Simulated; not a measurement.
Consider the substitution at a C–C bond: `CC(C)CCS` + `[NH2][Sc]([OH])[OH]` → `C[O][Sc]([NH2])[OH]` + `CCCCS`.

Computed with an electronic-structure code on PBE0-D4/def2-TZVP structures; ΔE is electronic, products minus reactants. CBS: MP2 limit from def2 TZ/QZ plus the TZ coupled-cluster correction, frozen cores. Functionals use def2-TZVPP. B3LYP here is the variant with VWN-RPA as its local correlation; programs differ in this. HSE06 is defined as in plane-wave codes. For Sc outer-core shells are correlated without core-valence functions, which leaves a few kJ/mol of doubt a bond. Scalar relativity is left out up to krypton. Each species was taken in one conformer, which may not be the lowest.

`CC(C)CCS`:

```xyz
18

C    -0.718   -0.792   -1.740
C    -0.240    0.122   -0.621
C     1.017    0.873   -1.036
C    -0.031   -0.686    0.656
C     0.388    0.102    1.886
S    -0.757    1.415    2.389
H    -0.922   -0.226   -2.652
H     0.040   -1.545   -1.980
H    -1.634   -1.319   -1.460
H    -1.024    0.860   -0.420
H     0.858    1.402   -1.979
H     1.315    1.617   -0.294
H     1.855    0.183   -1.181
H     0.738   -1.449    0.471
H    -0.952   -1.233    0.886
H     0.547   -0.568    2.732
H     1.333    0.623    1.717
H    -1.814    0.620    2.625
```

`[NH2][Sc]([OH])[OH]`:

Cartesian coordinates in Å:
```
N -0.904 -0.876 -1.069
Sc 0.183 0.177 0.217
O 1.810 -0.586 0.750
O -0.534 1.822 0.760
H -0.663 -1.778 -1.459
H -1.801 -0.608 -1.454
H 2.654 -0.822 1.121
H -0.746 2.671 1.135
```

`C[O][Sc]([NH2])[OH]`:

Cartesian coordinates in Å:
```
C -0.393 -1.624 1.638
O -0.142 -0.646 0.691
Sc 0.304 0.777 -0.438
N -0.383 0.672 -2.302
O 1.329 2.283 0.014
H 0.032 -2.588 1.330
H 0.042 -1.362 2.611
H -1.471 -1.767 1.780
H -0.946 -0.071 -2.696
H -0.231 1.356 -3.032
H 1.859 2.970 0.405
```

`CCCCS`:

```xyz
15

C    -1.528   -0.922   -1.254
C    -1.009    0.066   -0.224
C     0.454   -0.163    0.124
C     0.970    0.830    1.147
S     2.688    0.559    1.652
H    -0.962   -0.850   -2.188
H    -2.579   -0.743   -1.488
H    -1.438   -1.950   -0.894
H    -1.139    1.089   -0.596
H    -1.613   -0.003    0.689
H     1.061   -0.093   -0.786
H     0.595   -1.179    0.507
H     0.400    0.753    2.077
H     0.858    1.857    0.791
H     3.240    0.750    0.443
```

| level | ΔE (kJ/mol) | difference from CCSD(T)/CBS |
| --- | --- | --- |
| LDA (SPW92) | 56.4 | -0.2 |
| PBE-D4 | 49.0 | -7.6 |
| BLYP-D4 | 45.0 | -11.6 |
| r2SCAN-D4 | 50.3 | -6.3 |
| B97M-V | 50.5 | -6.1 |
| PBE0-D4 | 51.8 | -4.8 |
| B3LYP-D4 | 46.7 | -9.9 |
| r2SCAN0-D4 | 52.9 | -3.7 |
| HSE06-D4 | 51.1 | -5.5 |
| BHLYP-D4 | 47.7 | -8.9 |
| CAM-B3LYP-D4 | 48.0 | -8.6 |
| ωB97M-V | 55.8 | -0.8 |
| B2PLYP | 45.4 | -11.2 |
| PBE-QIDH | 54.5 | -2.1 |
| PBE | 42.3 | -14.3 |
| revPBE | 35.3 | -21.3 |
| BLYP | 31.1 | -25.5 |
| r2SCAN | 48.4 | -8.2 |
| B3LYP | 36.2 | -20.4 |
| r2SCANh | 49.4 | -7.2 |
| r2SCAN0 | 50.7 | -5.9 |
| HSE06 | 45.6 | -11.0 |
| BHLYP | 40.2 | -16.4 |
| CAM-B3LYP | 42.1 | -14.5 |
| LC-ωPBE | 49.7 | -6.9 |
| RPA@PBE/def2-TZVPP | 49.5 | -7.1 |
| HF/def2-SVP | 21.9 | -34.7 |
| MP2/def2-SVP | 47.6 | -9.0 |
| CCSD/def2-SVP | 39.0 | -17.6 |
| CCSD(T)/def2-SVP | 40.2 | -16.4 |
| HF/def2-TZVPP | 33.1 | -23.5 |
| SCS-MP2/def2-TZVPP | 54.6 | -2.0 |
| CCSD/def2-TZVPP | 53.2 | -3.4 |
| CCSD(T)/def2-TZVPP | 55.2 | -1.4 |
| HF/def2-QZVPP | 32.1 | -24.5 |
| MP2/def2-QZVPP | 63.6 | 7.0 |
| SCS-MP2/def2-QZVPP | 55.1 | -1.5 |
| HF/CBS(def2) | 31.9 | -24.7 |
| MP2/CBS(def2) | 64.6 | 8.0 |
| CCSD/CBS(def2) | 54.6 | -2.0 |
| CCSD(T)/CBS | 56.6 | 0 |

Largest T1 diagnostic among the species: 0.016.

Leaving LDA and LC-ωPBE aside and taking each functional with its dispersion term where it has one, the values spread over 10.8 kJ/mol, from BLYP-D4 to ωB97M-V. LDA lies +14.1 kJ/mol from PBE without D4. In def2-TZVPP, CCSD(T) changes the Hartree–Fock value by +22.1 kJ/mol (the triples alone add +2.0 kJ/mol) and MP2 changes it by +30.0 kJ/mol. From PBE to PBE0 (25 % exact exchange), in def2-TZVPP and without D4, ΔE moves by +3.6 kJ/mol.

CCSD(T)/CBS has its own doubt, a few kJ/mol and more with outer-core shells, so smaller differences from it don't rank the levels.

Wall times of runs on species here (8 to 18 atoms): BLYP-D4/def2-TZVPP single point (4 runs), 1.7 to 6 s each on 2 to 4 threads, plus one NVIDIA H100 GPU for 2 of the runs; LC-wPBE/def2-TZVPP single point (3 runs), 2.1 to 11 s each on 2 to 4 threads, plus one NVIDIA H100 GPU for 2 of the runs; r2SCAN-D4/def2-TZVPP single point (4 runs), 3.8 to 7.5 s each on 2 to 4 threads, plus one NVIDIA H100 GPU for 2 of the runs; B3LYP-D4/def2-TZVPP single point (4 runs), 2.8 to 10 s each on 2 to 4 threads, plus one NVIDIA H100 GPU for 2 of the runs; MP2/def2-QZVPP single point (4 runs), 4.8 to 45 s each on 2 to 4 threads, plus one NVIDIA H100 GPU for 2 of the runs; PBE0-D4/def2-TZVP vibrational analysis (3 runs), 66 s to 4.7 min each on 2 to 4 threads, plus one NVIDIA H100 GPU for one of the runs. They ran on various AMD EPYC and Arm Neoverse processors. The hosts and some GPUs were shared, and the program was a development build.
